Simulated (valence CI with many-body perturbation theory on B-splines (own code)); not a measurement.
The numbers below are computed, except where a source is named.
## Sensitivity of CI+MBPT for Ru23+

Method: relativistic CI+MBPT: three valence electrons over a frozen Dirac-Fock core [Ar], a basis of 6 s, 6 p, 5 d, 5 f, 1 g functions for each j, with the one-electron correlation potential Σ1 (screened to all orders), the two-electron term Σ2, the three-electron term Σ3, Breit, model QED; selected single and double excitations, second order for the rest, scaled by the run's own slope (own B-spline code, finite nucleus).

No measured levels were compared; by estimate terms of the open shell hold to 2 to 4 % of their energy, and close levels can change places. Only levels of the ground parity were solved; by the run's estimate the other parity begins above the list, which can be wrong where configurations are misplaced.

The reference run has the lowest level 3d3 4F_3/2 and an ionisation energy of 1115.95 eV. Its largest variational space holds 2221 state functions.

Names give the largest LS component (configuration and term), which can be under half, so a name can repeat, a term be missing and a line seem to break the LS rules; names also repeat where a configuration has a term twice. Letters in brackets count levels of one name in rising energy.

Changed runs:
A. correlating orbitals by l 3 3 3 3 1 → 4 4 3 0 0; size limit of the variational space 10000 → 3000
B. scale of Σ2 1 → 0.5; logarithmic knot step 0.27 → 0.2
C. orbitals per symmetry with explicit Σ2 and valence Breit (the others get mean screening factors) 5 → 4
D. factor on the speed of light 1 → 1.1 (bad on purpose)

Excitation energies of the reference run in cm⁻¹, and shifts in cm⁻¹:

```tsv
Level	Reference	A	B	C	D
3d3 4F_5/2	23264	-174	-321	-8.4	-5196
3d3 4F_7/2	43036	-139	-369	-3.3	-8157
3d3 4F_9/2	57501	+50	-269	+19	-8843
3d3 4P_3/2	66347	+860	+1862	+28	-2639
3d3 4P_1/2	75341	+714	+2018	+8.7	-4679
3d3 2G_7/2	96342	+654	+226	+86	-8741
3d3 2H_9/2	100481	+553	-15	+84	-8925
3d3 4P_5/2	105309	+658	+1700	+11	-10031
3d3 2D_3/2 [a]	118569	+990	+1415	+53	-10842
3d3 2P_1/2	126703	+1164	+1914	+46	-11422
3d3 2H_11/2	136684	+836	+33	+123	-11413
3d3 2D_5/2 [a]	146102	+1216	+1631	+84	-13118
Ionisation energy (eV)	1115.95	-0.15	-2.46	+0.0041	+0.24
```

Cost: 5 timed runs behind this took 12 to 19 s of wall time each (median 16 s), on one thread of Arm Neoverse V1. The hosts were shared with other jobs, which can slow a run.
